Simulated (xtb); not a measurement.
Intended: C₆H₆, charge +1, doublet, at a GFN2-xTB geometry (a state made from the parent by changing its charge; the spin is typed, not shown lowest), atoms displaced at random by about 0.06 Å a coordinate, GFN2-xTB (xtb).

Here is a job for xtb.
```
$ xtb mol.xyz --gfn 2 --chrg 1 --uhf 1 --hess --json

# file mol.xyz
12

C     -0.77145985     1.12991223    -0.00689752
C     -1.38989754    -0.12454579    -0.06766910
C     -0.60099315    -1.28995905    -0.03142941
C      0.67654517    -1.28858554    -0.02795423
C      1.38277610     0.18371818     0.09389221
C      0.68390261     1.24958690     0.06888825
H     -1.33433405     2.00970523     0.22572840
H     -2.37968607    -0.20103913    -0.25391111
H     -1.01943423    -2.18733817     0.03357221
H      1.43561291    -1.98824495    -0.26936142
H      2.46158341     0.14083917     0.27725676
H      1.05285510     2.30656796     0.06917103
```

It wrote (shortened):

```
   ID    Z sym.   atoms
    1    6 C      1-6
    2    1 H      7-12

           -------------------------------------------------
          |                Calculation Setup                |
           -------------------------------------------------

           -------------------------------------------------
          |                 G F N 2 - x T B                 |
           -------------------------------------------------

          ...................................................
          :                      SETUP                      :
          :.................................................:
          :  # basis functions                  30          :
          :  # atomic orbitals                  30          :
          :  # shells                           18          :
          :  # electrons                        29          :
          :  max. iterations                   250          :
          :  Hamiltonian                  GFN2-xTB          :
          :  restarted?                      false          :
          :  GBSA solvation                  false          :
          :  PC potential                    false          :
          :  electronic temp.          300.0000000     K    :
          :  accuracy                    1.0000000          :
          :  -> integral cutoff          0.2500000E+02      :
          :  -> integral neglect         0.1000000E-07      :
          :  -> SCF convergence          0.1000000E-05 Eh   :
          :  -> wf. convergence          0.1000000E-03 e    :
          :  Broyden damping             0.4000000          :
          :  net charge                          1          :
          :  unpaired electrons                  1          :
          ...................................................

 iter      E             dE          RMSdq      gap      omega  full diag
   1    -15.6522262 -0.156522E+02  0.624E+00    3.84       0.0  T
   2    -15.6501446  0.208159E-02  0.320E+00    3.69       1.0  T
   3    -15.5880023  0.621423E-01  0.294E+00    3.71       1.0  T
   4    -15.6637820 -0.757797E-01  0.102E+00    3.75       1.0  T
   5    -15.6672968 -0.351478E-02  0.610E-01    3.77       1.0  T
   6    -15.6692375 -0.194069E-02  0.327E-01    3.76       1.0  T
   7    -15.6695529 -0.315430E-03  0.169E-01    3.76       1.0  T
   8    -15.6696965 -0.143620E-03  0.443E-02    3.76       1.0  T
   9    -15.6697050 -0.850606E-05  0.136E-02    3.76       2.1  T
[...]
         :: total energy             -15.306348416291 Eh    ::
[...]
       2    260.70    -0.49405 ( 99.86%)    -0.56719 (  0.14%)    -0.49415
   ------------------------------------------------------------------------

   temp. (K)  partition function   enthalpy   heat capacity  entropy
                                   cal/mol     cal/K/mol   cal/K/mol   J/K/mol
 298.15  VIB   4.00                 1630.157     14.271      8.226
         ROT  0.922E+05              888.752      2.981     25.698
         INT  0.369E+06             2518.909     17.252     33.924
         TR   0.668E+27             1481.254      4.968     38.964
         TOT                        4000.1629    22.2205    72.8876   304.9617

       T/K    H(0)-H(T)+PV         H(T)/Eh          T*S/Eh         G(T)/Eh
   ------------------------------------------------------------------------
    298.15    0.637467E-02    0.950350E-01    0.346312E-01    0.604038E-01
   ------------------------------------------------------------------------

         :::::::::::::::::::::::::::::::::::::::::::::::::::::
         ::                  THERMODYNAMIC                  ::
         :::::::::::::::::::::::::::::::::::::::::::::::::::::
         :: total free energy         -15.245944621989 Eh   ::
         ::.................................................::
         :: total energy              -15.306348417744 Eh   ::
         :: zero point energy           0.088660380084 Eh   ::
         :: G(RRHO) w/o ZPVE           -0.028256584328 Eh   ::
         :: G(RRHO) contrib.            0.060403795755 Eh   ::
         :::::::::::::::::::::::::::::::::::::::::::::::::::::
imag cut-off (cm-1) :    5.00
 found            3  significant imaginary frequencies
 writing imag mode distorted coords to xtbhess.xyz
 for further optimization.

           -------------------------------------------------
          | TOTAL ENERGY              -15.306348417744 Eh   |
          | TOTAL ENTHALPY            -15.211313372320 Eh   |
          | TOTAL FREE ENERGY         -15.245944621989 Eh   |
          | GRADIENT NORM               0.275746158618 Eh/α |
          | HOMO-LUMO GAP               3.761620089320 eV   |
           -------------------------------------------------
########################################################################
[WARNING] Runtime exception occurred
-1- hessian_numhess: Hessian on incompletely optimized geometry!
########################################################################

normal termination of xtb
```

Problem. What went wrong, and how is it mended?

Solution. --hess was run on a geometry that wasn't optimised. The run ends without an error, but with the wrong result: -15.30635 Eh against -15.36430 Eh with optimisation first (36.36 kcal/mol). Signs: gap 3.76 eV in place of 4.22 eV; gradient norm 0.276 Eh/bohr in place of 0.000 Eh/bohr. Mend: use --ohess, then check the frequencies. Here the optimisation stops on a saddle point, not a minimum: one imaginary mode is left (109i cm⁻¹, against three before), and the values compared above are that saddle's. To reach a minimum, optimise again from the geometry distorted along that mode (xtbhess.xyz).
```diff
-$ xtb mol.xyz --gfn 2 --chrg 1 --uhf 1 --hess --json
+$ xtb mol.xyz --gfn 2 --chrg 1 --uhf 1 --ohess --json
```
